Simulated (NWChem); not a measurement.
```csv
,SMILES,formula,geometry optimised at
A,[NH2][Mg][S]C,CH5MgNS,B3LYP/6-31G* (spherical d)
B,B(N)F,BNH3F,B3LYP/6-31G* (spherical d)
C,O=C=[N][AlH2],CH2AlNO,PBE-D3(BJ)/def2-SVP
D,SB(Cl)Cl,BHSCl2,PBE0/def2-SVP
```

### Question
Rank by lowest singlet excitation energy, lowest first, as NWChem gives it at B3LYP/6-31+G*, full TDDFT. Flexible species stand in one conformer each, which need not be the lowest.

### Answer
A (3.79 eV), C (4.96 eV), D (6.06 eV), B (6.97 eV)
